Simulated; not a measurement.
Calculated with an electronic-structure code (gas phase, PBE0-D4/def2-TZVP geometries, no zero-point term in ΔE). CCSD(T)/CBS adds triple-zeta CCSD(T) − MP2 to the extrapolated MP2 energy (def2 sets, frozen cores). DFT in def2-TZVPP. B3LYP here is the variant with VWN-RPA as its local correlation; programs differ in this. One conformer a species, not always the lowest.

Consider the isomerisation: `C=C(Cl)[SiH2][SiH3]` → `Cl[SiH2][SiH]1CC1`.

`C=C(Cl)[SiH2][SiH3]`:

Z-matrix (Å, degrees):
```
Si
Si 1 2.341
C 1 1.873 2 110.0
H 1 1.489 2 110.9 3 -118.8
H 1 1.487 2 110.1 3 120.1
H 2 1.486 1 110.7 3 -64.3
H 2 1.488 1 109.5 3 175.7
H 2 1.487 1 109.7 3 56.4
Cl 3 1.743 1 114.2 2 61.0
C 3 1.326 1 125.8 2 -117.5
H 10 1.085 3 122.5 1 178.5
H 10 1.084 3 119.6 1 -1.6
```

`Cl[SiH2][SiH]1CC1`:

Z-matrix (Å, degrees):
```
Si
Si 1 2.316
Cl 1 2.066 2 105.8
H 1 1.485 2 113.4 3 -117.9
H 1 1.485 2 113.4 3 117.9
C 2 1.860 1 116.9 3 -27.3
C 2 1.860 1 116.9 3 27.5
H 2 1.482 1 119.1 3 -179.9
H 6 1.085 2 118.6 1 -5.0
H 6 1.085 2 118.1 1 -148.2
H 7 1.085 2 118.1 1 148.2
H 7 1.085 2 118.6 1 5.0
```

```
             level  ΔE (kcal/mol)  difference from CCSD(T)/CBS
            PBE-D4          -29.1                         -1.0
         r2SCAN-D4          -30.5                         -2.4
          B3LYP-D4          -25.3                          2.8
           ωB97X-V          -29.5                         -1.4
            B2PLYP          -27.1                          1.0
            r2SCAN          -30.6                         -2.5
              PBE0          -31.4                         -3.3
             B3LYP          -25.6                          2.5
     HF/def2-TZVPP          -23.2                          4.9
    MP2/def2-TZVPP          -30.8                         -2.7
SCS-MP2/def2-TZVPP          -27.6                          0.5
   CCSD/def2-TZVPP          -27.3                          0.8
CCSD(T)/def2-TZVPP          -27.2                          0.9
     HF/def2-QZVPP          -23.2                          4.9
SCS-MP2/def2-QZVPP          -28.1                          0.0
      HF/CBS(def2)          -23.2                          4.9
       CCSD(T)/CBS          -28.1                            0
```

Largest T1 diagnostic among the species: 0.012.

From PBE to PBE0 (25 % exact exchange), in def2-TZVPP and without D4, ΔE moves by −2.1 kcal/mol. In def2-TZVPP, CCSD(T) changes the Hartree–Fock value by −4.0 kcal/mol (the triples alone add +0.2 kcal/mol) and MP2 changes it by −7.6 kcal/mol.

CCSD(T)/CBS has its own doubt, a few kJ/mol and more with outer-core shells, so smaller differences from it don't rank the levels.

Wall times of runs on species here (12 atoms): PBE-D4/def2-TZVPP single point (2 runs), 1.4 to 1.8 s each; PBE0-D4/def2-TZVPP single point (2 runs), 1.7 to 2.2 s each; B3LYP-D4/def2-TZVPP single point (2 runs), 2.6 to 3.6 s each; wB97X-V/def2-TZVPP single point (2 runs), 3.9 to 4.8 s each; PBE0-D4/def2-TZVP relaxation (2 runs), 19 to 22 s each; CCSD(T)/def2-TZVPP single point (2 runs), 53 to 71 s each. They ran on 4 threads of AMD EPYC 9R45 or Intel Xeon 6975P-C. The hosts were shared, and the program was a development build.
